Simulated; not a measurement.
The seaborgium ion Sg5+, configuration [Rn] 5f14 6d1 (the NIST ground configuration).

Calculated with a radial shooting solver on a logarithmic mesh with Libxc functionals: scalar-relativistic Kohn-Sham, PBE, spin-unpolarised, spherical densities, point nucleus.

Energy parts (eV):
total: -1102860.73
kinetic: 1412384.82
electron-nucleus: -2892336.60
Hartree: 393787.34
exchange-correlation: -16696.29

Orbitals (lengths in bohr, moments of r in powers of bohr; <r^-3> diverges for s and p1/2):
orbital,occ.,eigenvalue (eV),<r>,<r^-3>
1s,2,-166590.3,0.01081,-
2s,2,-33067.01,0.04540,-
2p,6,-25653.19,0.04466,89430
3s,2,-8754.019,0.1180,-
3p,6,-6761.653,0.1263,22980
3d,10,-5433.721,0.1159,2178
4s,2,-2454.911,0.2524,-
4p,6,-1809.995,0.2796,6500
4d,10,-1303.903,0.2887,576.1
4f,14,-812.5143,0.2762,134.5
5s,2,-636.9980,0.5046,-
5p,6,-426.7819,0.5795,1766
5d,10,-248.0491,0.6616,134.5
5f,14,-84.3189,0.8536,19.95
6s,2,-145.7469,1.071,-
6p,6,-93.5933,1.331,312.0
6d,1,-52.0000,1.808,15.28

The highest occupied level is 6d at -52.000 eV. For comparison, the ionisation energy in NIST's Atomic Spectra Database is 59.3 eV (semi-empirical). In exact Kohn-Sham theory the highest level is minus the ionisation energy, but local and semilocal functionals leave it too shallow, through self-interaction and a potential that decays too fast; potentials with the right tail come closer. The density falls to 0.001 e/bohr^3 at r = 3.09 bohr.

Beside tabulated values, note that spin-unpolarised runs miss the spin-polarisation part of the exchange energy of open shells, and scalar-relativistic runs lack spin-orbit coupling.

Run time: the run behind this took 0.2 s of wall time on one thread (processor not recorded).
